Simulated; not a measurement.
All-electron atom: U3+ in [Rn] 5f3.

Method: scalar-relativistic Kohn-Sham, PBE, spin-polarised, spherical densities, finite nucleus; open shells are filled with parallel spins first (spin-orbit coupling, left out, can overturn this in heavy ions); Fermi nuclear charge, rms radius 5.8571 fm; computed with a radial shooting solver on a logarithmic mesh with Libxc functionals.

Energy parts (hartree):
total: -27960.0859
kinetic: 32835.4261
electron-nucleus: -70660.0907
Hartree: 10335.6612
exchange-correlation: -471.0825

Orbitals (lengths in bohr, moments of r in powers of bohr; r(max) is where P^2 peaks; r(90%) holds 90 % of the orbital's charge):
orbital  occ.  eigenvalue (hartree)  r(90%)       <r^4>      <r>    r(max)
1s up       1             -4260.802  0.0253   1.961e-07  0.01366  0.008131
1s down     1             -4260.802  0.0253   1.961e-07  0.01366  0.008131
2s up       1             -797.4520  0.0896  0.00002685  0.05733   0.04832
2s down     1             -797.4519  0.0896  0.00002685  0.05733   0.04832
2p up       3             -663.1867  0.0874  0.00002441  0.05340   0.04127
2p down     3             -663.1866  0.0874  0.00002441  0.05340   0.04127
3s up       1             -201.9845   0.217   0.0009469   0.1479    0.1367
3s down     1             -201.9748   0.217   0.0009469   0.1479    0.1367
3p up       3             -164.6857   0.228    0.001128   0.1521    0.1395
3p down     3             -164.6756   0.228    0.001128   0.1521    0.1395
3d up       5             -132.1959   0.214   0.0008712   0.1383    0.1140
3d down     5             -132.1881   0.214   0.0008711   0.1383    0.1140
4s up       1             -52.08907   0.458     0.01915   0.3203    0.3045
4s down     1             -52.08266   0.458     0.01915   0.3203    0.3045
4p up       3             -39.89580   0.498     0.02658   0.3449    0.3254
4p down     3             -39.89053   0.498     0.02657   0.3449    0.3254
4d up       5             -27.58298   0.529     0.03346   0.3580    0.3285
4d down     5             -27.57726   0.529     0.03344   0.3580    0.3285
4f up       7             -14.53348   0.550     0.03876   0.3546    0.2855
4f down     7             -14.52418   0.549     0.03868   0.3546    0.2855
5s up       1             -12.22631   0.942      0.3480   0.6679    0.6336
5s down     1             -12.19357   0.941      0.3459   0.6669    0.6331
5p up       3              -8.46446    1.07      0.5748   0.7520    0.7041
5p down     3              -8.41984    1.07      0.5704   0.7506    0.7032
5d up       5              -4.49340    1.29       1.192   0.8843    0.7971
5d down     5              -4.43555    1.28       1.184   0.8822    0.7954
5f up       3              -0.97190    2.24       11.26    1.403     1.059
5f down     0              -0.90963    2.29       12.46    1.425     1.057
6s up       1              -2.61374    2.07       8.100    1.464     1.349
6s down     1              -2.54941    2.08       8.278    1.470     1.351
6p up       3              -1.69470    2.54       18.12    1.776     1.603
6p down     3              -1.64346    2.57       18.85    1.792     1.611

The highest occupied level is 5f up at -26.447 eV. The spin density at the nucleus is -9.61 e/bohr^3 (1s 0.03, 2s -0.69, 3s -6.04, 4s 5.95, 5s -27.66, 6s 18.80).

The calculation behind this took 0.34 s of wall time on one thread (processor not recorded).
